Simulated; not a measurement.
Two members of one family (Series SiX4), computed with an electronic-structure code in the gas phase. The two geometries come from different levels. Binding counts from free atoms in the multiplicity of their measured ground term, without zero-point energy. The structures are stationary points that may keep the symmetry of their start.

First: Si(OH)4 (singlet, charge 0, PBE-D4/def2-SVP geometry).

```xyz
9

Si    0.000    0.000    0.000
O    -0.319   -1.019   -1.279
H     0.203   -1.840   -1.256
O    -0.466    1.520   -0.496
H    -0.331    1.673   -1.449
O     1.613   -0.207    0.361
H     1.841    0.056    1.269
O    -0.828   -0.294    1.415
H    -1.713    0.111    1.435
```

| level | HOMO (eV) | LUMO (eV) | gap (eV) | binding per atom (eV) |
| --- | --- | --- | --- | --- |
| PBE-D4/def2-SVP | -6.93 | -0.05 | 6.88 | 4.29 |
| r2SCAN-D4/def2-TZVP | -7.80 | 0.05 | 7.85 | 4.30 |
| B3LYP-D4/6-31G | -8.83 | -0.02 | 8.81 | 3.63 |
| PBE0-D4/def2-SVP | -8.84 | 0.90 | 9.73 | 4.15 |
| PBE0-D4/def2-TZVP | -9.17 | 0.28 | 9.45 | 4.22 |

Second: Si(NH2)4 (singlet, charge 0, r2SCAN-D4/def2-SVP geometry).

```xyz
13

Si    0.000    0.000    0.000
N    -0.662    0.519    1.517
H    -1.312   -0.092    2.001
H    -0.940    1.489    1.621
N     0.439   -1.645    0.330
H     0.925   -1.857    1.195
H     0.796   -2.217   -0.430
N     1.122    1.269   -0.370
H     1.738    1.607    0.364
H     1.610    1.246   -1.260
N    -0.899   -0.143   -1.476
H    -1.594   -0.879   -1.557
H    -1.222    0.702   -1.936
```

Task: What does the change do? Estimate second minus first.

Result: 
```
              level  Δ HOMO (eV)  Δ LUMO (eV)  Δ gap (eV)  Δ binding per atom (eV)
    PBE-D4/def2-SVP         2.11         0.81       -1.30                    -0.56
r2SCAN-D4/def2-TZVP         2.19         0.68       -1.51                    -0.62
     B3LYP-D4/6-31G         2.74         1.59       -1.14                    -0.21
   PBE0-D4/def2-SVP         2.45         0.75       -1.71                    -0.50
  PBE0-D4/def2-TZVP         2.42         0.55       -1.87                    -0.53
```

Wall time of the runs: B3LYP-D4/6-31G single point (2 runs, 9 to 13 atoms), 0.65 to 2.5 s each; PBE-D4/def2-SVP single point (2 runs, 9 to 13 atoms), 1.1 to 2.8 s each; PBE0-D4/def2-SVP single point (2 runs, 9 to 13 atoms), 0.75 to 3.8 s each; PBE-D4/def2-SVP relaxation (9 atoms), 6 s; r2SCAN-D4/def2-TZVP single point (5 runs, 9 to 13 atoms), 2.8 to 40 s each; PBE0-D4/def2-TZVP single point (6 runs, 9 to 13 atoms), 1.6 to 27 s each; r2SCAN-D4/def2-SVP relaxation (13 atoms), 43 s. They ran on 4 threads of Arm Neoverse V1 or Intel Xeon at 2.5 GHz. Each time covers all that its run computed. The hosts were shared, and the program was a development build.
